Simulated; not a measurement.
Results of a calculation; reference values are marked as such.
I+, configuration [Kr] 4d9.5 5s2 5p4 5d0.5 (fractional occupations, a model configuration).

Code: a radial shooting solver on a logarithmic mesh with Libxc functionals. Model: scalar-relativistic Kohn-Sham, TASK exchange with Perdew-Wang LDA correlation, spin-polarised, spherical densities, finite nucleus; open shells are filled with parallel spins first (spin-orbit coupling, left out, can overturn this in heavy ions); meta-GGA in the generalised Kohn-Sham scheme; Fermi nuclear charge, rms radius 4.75 fm.

Energy parts (eV):
part                       energy
total                 -193587.972
kinetic                203167.187
electron-nucleus      -467655.994
Hartree                 75782.361
exchange-correlation    -4881.527

Orbitals (lengths in bohr, moments of r in powers of bohr):
orbital  occ.  eigenvalue (eV)      <r^4>      <r>
1s up       1        -33060.61  2.655e-06  0.02725
1s down     1        -33060.50  2.655e-06  0.02725
2s up       1        -5145.018  0.0004529   0.1173
2s down     1        -5144.700  0.0004529   0.1173
2p up       3        -4618.349  0.0003275   0.1026
2p down     3        -4618.043  0.0003275   0.1026
3s up       1        -1059.195    0.01941   0.3141
3s down     1        -1058.994    0.01940   0.3141
3p up       3        -887.7396    0.02039   0.3121
3p down     3        -887.4984    0.02037   0.3121
3d up       5        -630.3241    0.01781   0.2886
3d down     5        -629.9880    0.01780   0.2886
4s up       1        -202.1371     0.5687   0.7411
4s down     1        -201.2599     0.5691   0.7414
4p up       3        -147.6490     0.7794   0.7915
4p down     3        -146.7585     0.7774   0.7913
4d up       5         -67.3312      1.643   0.9130
4d down   4.5         -66.2656      1.607   0.9093
5s up       1         -31.0649      24.99    1.900
5s down     1         -28.8105      25.21    1.899
5p up       3         -18.8049      48.49    2.227
5p down     1         -16.2268      50.20    2.227
5d up     0.5          -3.9382      540.8    3.646

The highest occupied level is 5d up at -3.938 eV. Summed over all electrons, <r^2> = 55.49 bohr^2, which gives a Langevin (diamagnetic) susceptibility term of -44 x 10^-6 cm^3/mol. Spin moment in Bohr magnetons: 3. The spin density at the nucleus is -2.518 e/bohr^3 (1s -1.135, 2s -0.557, 3s 0.246, 4s 0.717, 5s -1.789). The electron density at the nucleus is 2.575e+05 e/bohr^3 (large components only). The density falls to 0.001 e/bohr^3 at r = 4.26 bohr.

Cost: the calculation behind this needed 0.26 s (wall time) on one thread (processor not recorded).
